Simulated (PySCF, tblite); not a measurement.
Isomers of C7H15OPSi. All values are computed: GFN2-xTB (tblite) harmonic vibrations without scaling, gas phase. The method is semi-empirical: single wavenumbers can be off by several per cent or more. Modes of hydrogen on silicon can be 10 to 20 % off. One conformer each.

Electronic energies: PBE0-D3(BJ)/def2-SVP at its own geometries (PySCF, gas phase).

| SMILES | electronic energy, lowest = 0 (kcal/mol) |
| --- | --- |
| COC1=C([SiH3])P1C(C)(C)C | 52.5 |
| CC(=O)CP(C[SiH3])C1CC1 | 25.2 |
| CC(C)[P@@]1(=O)CC=C([SiH3])C1 | 0.0 |
| C=CCP(C[SiH3])CC(C)=O | 23.1 |
| CCP1CCC(OC)=C1[SiH3] | 22.0 |

How do GFN2-xTB zero-point energies change the relative energies?

| SMILES | ZPE (kcal/mol) | of it from modes above 1550 cm⁻¹ | electronic (kcal/mol) | with ZPE, lowest = 0 (kcal/mol) | lowest mode (cm⁻¹) | rings |
| --- | --- | --- | --- | --- | --- | --- |
| CC(C)[P@@]1(=O)CC=C([SiH3])C1 | 124.1 | 63.4 | 0.0 | 0.0 | 44 | 1 |
| CCP1CCC(OC)=C1[SiH3] | 124.0 | 62.9 | 22.0 | 22.0 | 46 | 1 |
| C=CCP(C[SiH3])CC(C)=O | 121.8 | 66.2 | 23.1 | 20.9 | 25 | 0 |
| CC(=O)CP(C[SiH3])C1CC1 | 122.7 | 64.0 | 25.2 | 23.9 | 33 | 1 |
| COC1=C([SiH3])P1C(C)(C)C | 123.1 | 63.7 | 52.5 | 51.6 | 7 | 1 |

The zero-point energies span 2.3 kcal/mol, from `C=CCP(C[SiH3])CC(C)=O` to `CC(C)[P@@]1(=O)CC=C([SiH3])C1`. The lowest isomer stays, but the order above it changes.

And how do the electronic energies of GFN2-xTB itself compare?

`CC(C)[P@@]1(=O)CC=C([SiH3])C1` 0.0; `CCP1CCC(OC)=C1[SiH3]` 39.4; `C=CCP(C[SiH3])CC(C)=O` 57.1; `CC(=O)CP(C[SiH3])C1CC1` 51.6; `COC1=C([SiH3])P1C(C)(C)C` 69.5 kcal/mol, lowest = 0. Against the energies above, taken from the same isomer `CC(C)[P@@]1(=O)CC=C([SiH3])C1`, the largest difference is 34.0 kcal/mol. The two levels were optimised apart and needn't hold the same conformer.

What do entropy and thermal enthalpy add at 298.15 K and 1 bar (rigid rotor, harmonic oscillator, one conformer each)?

```tsv
SMILES	point group	symmetry number	S (cal/(mol K))	H − H(0) (kcal/mol)	ZPE + H − H(0) − TS (kcal/mol)
CC(C)[P@@]1(=O)CC=C([SiH3])C1	C1	1	113.4	9.00	99.3
CCP1CCC(OC)=C1[SiH3]	C1	1	118.2	9.37	98.2
CC(=O)CP(C[SiH3])C1CC1	C1	1	121.7	9.52	95.9
```

Not tabulated: `C=CCP(C[SiH3])CC(C)=O` (lowest mode only 25 cm⁻¹); `COC1=C([SiH3])P1C(C)(C)C` (lowest mode only 7 cm⁻¹).

Wall times with 25 atoms in the input: PBE0-D3(BJ)/def2-SVP geometry optimisation in PySCF (5 runs), 5 to 11 min each. They ran on one thread of various Arm Neoverse and Intel Xeon processors. Each time covers all that its run computed. The hosts were shared, so the times are rough.
